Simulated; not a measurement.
Nudged elastic band run: C2H10AlFSi2

input.yaml

```yaml
crystal:
  periodic: [false, false, false]
  atoms:
    - { symbol: F, position_ang: [-1.966976, -1.782276, 1.614971] }
    - { symbol: C, position_ang: [-1.093183, -1.22821, 0.624284] }
    - { symbol: Si, position_ang: [-0.082327, -2.594738, -0.287651] }
    - { symbol: Al, position_ang: [0.117762, 0.152187, 1.284029] }
    - { symbol: C, position_ang: [1.088852, 1.168544, -0.01986] }
    - { symbol: Si, position_ang: [0.05784, 2.547501, -0.778793] }
    - { symbol: H, position_ang: [-1.728615, -0.766873, -0.185874] }
    - { symbol: H, position_ang: [-0.925018, -3.685388, -0.759021] }
    - { symbol: H, position_ang: [0.594821, -2.004346, -1.435018] }
    - { symbol: H, position_ang: [0.936791, -3.160341, 0.58652] }
    - { symbol: H, position_ang: [0.274766, 0.415972, 2.765803] }
    - { symbol: H, position_ang: [1.992714, 1.618719, 0.425905] }
    - { symbol: H, position_ang: [1.432002, 0.518095, -0.843872] }
    - { symbol: H, position_ang: [-1.100493, 1.991651, -1.465546] }
    - { symbol: H, position_ang: [0.814257, 3.341009, -1.738021] }
    - { symbol: H, position_ang: [-0.436293, 3.445994, 0.256445] }
basis:
  gaussian: { orbitals: STO-3G }
hamiltonian:
  xc: pbe
  dispersion: d4
neb:
  order_check: false
  images: 5
  f_tol: 0.03
  max_iterations: 6
  initial_path: idpp
  final_atoms:
    - { symbol: F, position_ang: [-2.01306936, -1.77817226, 1.55104294] }
    - { symbol: C, position_ang: [-1.10160247, -1.2661271, 0.57183668] }
    - { symbol: Si, position_ang: [-0.04177765, -2.66787434, -0.22389311] }
    - { symbol: Al, position_ang: [0.07786454, 0.14926989, 1.21333654] }
    - { symbol: C, position_ang: [1.04090692, 1.16203431, -0.09915819] }
    - { symbol: Si, position_ang: [0.07079739, 2.64827978, -0.72388318] }
    - { symbol: H, position_ang: [-1.70439287, -0.85254458, -0.28676922] }
    - { symbol: H, position_ang: [-0.85312613, -3.78797656, -0.68127602] }
    - { symbol: H, position_ang: [0.68613009, -2.12735311, -1.36452455] }
    - { symbol: H, position_ang: [0.93873578, -3.18016846, 0.72392696] }
    - { symbol: H, position_ang: [0.21865651, 0.44360584, 2.69075309] }
    - { symbol: H, position_ang: [1.99684397, 1.52849568, 0.31419416] }
    - { symbol: H, position_ang: [1.29205028, 0.53397775, -0.97177711] }
    - { symbol: H, position_ang: [-1.17577252, 2.21491112, -1.34257836] }
    - { symbol: H, position_ang: [0.81819825, 3.42157108, -1.70691543] }
    - { symbol: H, position_ang: [-0.27354275, 3.53557096, 0.3799858] }
```

Command:

```bash
$ dft run input.yaml --threads 1 --pin off --max-ram 2048MiB --backend cpu --events-out ev --progress --plain --runs-dir out
```

Output, in part (warnings, iteration lines, the closing report on the highest movable image, with atoms numbered from 0):

```
NEB end point (image 0): max|allowed force component| = 1.425e-2 eV/Å (the criterion of neb.relax_end_points is 1.000e-2)
NEB end point (image 6): max|allowed force component| = 2.830e-2 eV/Å (the criterion of neb.relax_end_points is 1.000e-2)
NEB iter   1: max|band force component| = 2.724e-2 eV/Å  barrier→ = 0.0001 eV  barrier← = -0.0002 eV  CI = image 5  Δτ_max = 0.0000 Å  (154 SCF iters)
Total energy: -26960.66343594 eV, -990.7861066768 hartree
Atom 0 at    -1.979819    -1.825148     1.540745 Å, force    -0.004811    -0.001186     0.007874 eV/Å
Atom 1 at    -1.078718    -1.283913     0.567888 Å, force     0.012267    -0.004286     0.001163 eV/Å
Atom 2 at     0.005829    -2.655028    -0.246149 Å, force    -0.003233    -0.003574    -0.003247 eV/Å
Atom 3 at     0.073469     0.146057     1.226297 Å, force    -0.012946     0.014152    -0.006076 eV/Å
Atom 4 at     1.026085     1.184131    -0.073989 Å, force    -0.000430    -0.009379     0.012503 eV/Å
Atom 5 at     0.021078     2.635566    -0.721313 Å, force    -0.003304     0.005872    -0.000542 eV/Å
Atom 6 at    -1.689620    -0.870799    -0.284862 Å, force    -0.003963     0.004704    -0.004312 eV/Å
Atom 7 at    -0.785365    -3.784188    -0.716034 Å, force    -0.001304     0.000520    -0.000750 eV/Å
Atom 8 at     0.721693    -2.086997    -1.380744 Å, force     0.002029     0.002317    -0.005566 eV/Å
Atom 9 at     0.996789    -3.160609     0.693704 Å, force     0.004394    -0.002559     0.004778 eV/Å
Atom 10 at     0.201479     0.431591     2.706581 Å, force     0.002801    -0.002337     0.003938 eV/Å
Atom 11 at     1.962821     1.581440     0.352672 Å, force     0.006017     0.000410     0.001319 eV/Å
Atom 12 at     1.310744     0.561568    -0.939404 Å, force     0.007548    -0.004855    -0.009967 eV/Å
Atom 13 at    -1.197356     2.160180    -1.361456 Å, force    -0.001176     0.000083    -0.004005 eV/Å
Atom 14 at     0.760792     3.431247    -1.692056 Å, force    -0.004386    -0.002802     0.002520 eV/Å
Atom 15 at    -0.373001     3.512401     0.372422 Å, force     0.000501     0.002922     0.000371 eV/Å
Dipole moment:     0.150094     0.078954    -0.065827 e Å
```

The forces met the threshold. The highest image is an end point: on this band no image between the ends rises above it. Limits of this set-up: minimal basis.

Final band:

```
image  path coordinate (Å)  energy (kJ/mol)
    0                 0.00              0.0
    1                 0.10              0.0
    2                 0.19              0.0
    3                 0.29              0.0
    4                 0.38              0.0
    5                 0.48              0.0
    6                 0.58              0.0
```

Run time: 28 s on 1 thread of Arm Neoverse V1 (shared host), peak memory 0.11 GiB.
